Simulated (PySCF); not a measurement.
Cl$_{4}$Si (SMILES Cl[Si](Cl)(Cl)Cl), singlet, at a GFN2-xTB geometry. Base run: PySCF with DF-B3LYP/aug-cc-pVDZ.

Here is a job for PySCF.
```python
from pyscf import gto, scf, dft
import numpy

mol = gto.M(
    atom='''
Si   -0.000000    0.000000    0.000000
Cl    1.154087    1.151220    1.183261
Cl   -1.188553   -1.157440    1.142368
Cl    1.171487   -1.168380   -1.148842
Cl   -1.137021    1.174600   -1.176787
''',
    basis='aug-cc-pvdz',
    charge=0,
    spin=0,
    verbose=4,
)
print('smallest overlap eigenvalue', numpy.linalg.eigvalsh(mol.intor('int1e_ovlp'))[0])

mf = dft.RKS(mol)
mf.xc = 'b3lyp'
mf = mf.density_fit(auxbasis='def2-universal-jkfit')
mf.kernel()
```

Each row names what was changed in the base input. The threshold rows call `scf.addons.remove_linear_dep_` on `mf` with both `threshold` and the trigger `lindep` set to the value shown.

```tsv
change	ΔE vs base (mEh)	basis functions	orbitals kept	dipole (D)	SCF cycles	outcome
base	0.000	135	135	0.00	8	converged
remove_linear_dep_ threshold = 1e-4	0.000	135	135	0.00	8	converged
cart = on	-7.196	145	145	0.00	8	converged
remove_linear_dep_ threshold = 1e-5	0.000	135	135	0.00	8	converged
remove_linear_dep_ threshold = 1e-6	0.000	135	135	0.00	8	converged
remove_linear_dep_ threshold = 1e-2	-	135	-	-	50	not converged
remove_linear_dep_ threshold = 1e-3	0.000	135	135	0.00	8	converged
remove_linear_dep_ threshold = 1e-8	0.000	135	135	0.00	8	converged
```
